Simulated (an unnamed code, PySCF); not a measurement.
The pair A = CH2O (SMILES C=O) (first 4 atoms), B = CHN (SMILES C#N); geometry from B3LYP-D3(BJ)/def2-TZVP.
(charge 0, multiplicity 1):
```xyz
7

C      0.574    -0.034    -0.125
O      0.111     0.854     0.541
H      0.637     0.042    -1.225
H      0.959    -0.966     0.328
C      0.059     0.375     3.616
N      0.116     0.038     4.711
H      0.013     0.674     2.583
```

Correlated levels freeze the cores. CBS: X⁻³ extrapolation of the correlation energy, Hartree–Fock from the larger set.

Codes used: unnamed code (Gaussian basis) for Hartree–Fock, density functionals and correlated methods; PySCF for the dispersion terms. Values without a source in brackets are computed.

The monomers are drawn apart, rigid, along the line of their centres of mass. Counterpoise-corrected interaction energies (kcal/mol):

| level | R = 4.771 Å | R = 5.592 Å |
|---|---|---|
| PBE/def2-TZVPPD | -2.5446 | -1.2743 |
| PBE-D3(BJ)/def2-TZVPPD | -2.8389 | -1.3927 |
| wB97M-V/def2-TZVPPD | -2.8032 | -1.4421 |
| MP2/CBS(aug-cc-pVDZ, aug-cc-pVTZ) + ΔCCSD(T)/aug-cc-pVDZ | -2.7557 | -1.3978 |

### Question
R is the distance of the centres of mass. Find the local exponent m of E ∝ R⁻ᵐ between the two points.

### Answer

m = ln(E₁/E₂)/ln(R₂/R₁): PBE/def2-TZVPPD 4.4; PBE-D3(BJ)/def2-TZVPPD 4.5; wB97M-V/def2-TZVPPD 4.2; MP2/CBS(aug-cc-pVDZ, aug-cc-pVTZ) + ΔCCSD(T)/aug-cc-pVDZ 4.3. For scale, two fixed dipoles give m = 3, dipole and quadrupole 4, quadrupoles 5, and dispersion or dipole-induced dipole 6 at long range; at these distances several terms mix, and what is left of overlap and damping shifts m, so it need not match one of them.

The unnamed code is a first-principles code.
